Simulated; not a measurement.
Values are calculated unless marked as measured or tabulated.
The neon ion Ne+, configuration [He] 2s2 2p3 3s2 (not the ground configuration).

Level of theory: non-relativistic Kohn-Sham, RPBE, spin-unpolarised, spherical densities, point nucleus (a radial shooting solver on a logarithmic mesh with Libxc functionals).

Energy parts (Ry):
| part | energy |
|---|---|
| total | -251.16704 |
| kinetic | 250.70201 |
| electron-nucleus | -579.87505 |
| Hartree | 99.77218 |
| exchange-correlation | -21.76618 |

Orbitals (lengths in bohr, moments of r in powers of bohr; <r^-3> diverges for s and p1/2):
| orbital | occ. | eigenvalue (Ry) | <r> | <r^-3> |
|---|---|---|---|---|
| 1s | 2 | -65.41868 | 0.1579 | - |
| 2s | 2 | -5.93906 | 0.8012 | - |
| 2p | 3 | -4.25780 | 0.7650 | 16.04 |
| 3s | 2 | -0.94625 | 2.752 | - |

The highest occupied level is 3s at -12.874 eV. Virial ratio -V/T = 2.00185.

The run behind this took 0.07 s on one thread (processor not recorded).
